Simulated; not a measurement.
Consider the formal exchange of groups at a C–C bond: `CCCC(C)O` + `[CH3][Ga]([Cl])[Cl]` → `C[CH2][Ga]([Cl])[Cl]` + `CCCCO`.

Gas-phase electronic energies from the program, PBE0-D4/def2-TZVP geometries. CCSD(T)/CBS is the MP2 limit (def2-TZVPP, def2-QZVPP) plus CCSD(T) − MP2 in def2-TZVPP, frozen cores. Functionals use def2-TZVPP. HSE06 is defined as in plane-wave codes. For Ga outer-core shells are correlated without core-valence functions, which leaves a few kJ/mol of doubt a bond. Scalar relativity is left out up to krypton. One conformer a species, not always the lowest.

| species | HSE06 energy (Eh) |
| --- | --- |
| `CCCC(C)O` | -272.74849 |
| `[CH3][Ga]([Cl])[Cl]` | -2884.71154 |
| `C[CH2][Ga]([Cl])[Cl]` | -2923.98354 |
| `CCCCO` | -233.46786 |

Q: Work out ΔE.

A: ΔE = (-2923.98354) + (-233.46786) − (-272.74849) − (-2884.71154) = 0.00863 Eh = +22.7 kJ/mol. CCSD(T)/CBS gives +25.5 kJ/mol.

Largest T1 diagnostic among the species: 0.011.

From BLYP to BHLYP (50 % exact exchange), in def2-TZVPP and without D4, ΔE moves by +4.7 kJ/mol. In def2-TZVPP, CCSD(T) changes the Hartree–Fock value by +4.3 kJ/mol (the triples alone add +0.8 kJ/mol) and MP2 changes it by +5.2 kJ/mol.

Wall times of runs on species here (7 to 18 atoms): PBE0-D4/def2-TZVPP single point (4 runs), 2.9 to 5.5 s each on 2 to 4 threads, plus one NVIDIA H100 GPU for one of the runs; PBE0-D4/def2-TZVP vibrational analysis (3 runs), 87 s to 3.9 min each on 4 threads. They ran on AMD EPYC 7R13 or Arm Neoverse V1. The hosts and some GPUs were shared with other jobs. The program was a development build.
